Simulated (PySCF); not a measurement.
## Computed properties of C4H8BF, SMILES CB(C)/C=C\F

C₄H₈BF, SMILES CB(C)/C=C\F. Geometry: B3LYP-D3(BJ)/def2-SVP. The structure was generated by enumeration; whether it is a known compound was not checked. The values are those of a single conformer. All values are computed for the isolated molecule unless a solvent is named; none is compared with measurement here.

**Structure.** All 36 harmonic modes at B3LYP-D3(BJ)/def2-SVP (PySCF) are real, so it is a minimum. With heavy atoms numbered as in [CH3:1][B:2]([CH3:3])/[CH:4]=[CH:5]\[F:6], the shortest bond between them is C5–F6 at 1.335 Å and the longest B2–C3 at 1.577 Å.

**Vibrations.** The strongest infrared lines (harmonic, unscaled, degenerate partners summed) lie at 1686 cm⁻¹ (287 km/mol, C 92 %), 1130 cm⁻¹ (117 km/mol, B 53 %, H 29 %, C 16 %), 1326 cm⁻¹ (91 km/mol, H 60 %, C 27 %, B 13 %). The softest mode is at 38 cm⁻¹ and the zero-point energy is 70.2 kcal/mol.

**Electronic structure.** M06-2X/def2-TZVP (PySCF) places the frontier levels at -9.11 and -0.53 eV, a gap of 8.58 eV, and gives a dipole moment of 1.20 D and a mean polarisability of 63.3 bohr³. PBE/def2-TZVP (PySCF) at the same geometry gives -6.69 and -2.34 eV, so its gap is 4.23 eV narrower. An orbital gap is neither the optical nor the fundamental gap.

**Excitations.** TDDFT-PBE0/def2-SVPD (PySCF) has S1 at 5.57 eV (223 nm, f = 0.005, weak); the most intense of the 10 singlets computed lies at 5.94 eV (f = 0.30). T1 (TDA) is at 3.68 eV. TDDFT-PBE/def2-SVPD (PySCF) puts S1 at 4.90 eV. No vertical singlet excitation falls in the visible range (under 3.1 eV).

**NMR.** GIAO shifts at B3LYP/pcSseg-1 (PySCF) (non-relativistic, atoms alike by connectivity averaged): ¹³C from 18.0 to 177.5 ppm against TMS; ¹H from 1.3 to 7.4 ppm against TMS; ¹⁹F at -71.7 ppm against CFCl3; ¹¹B at 63.8 ppm against BF3.
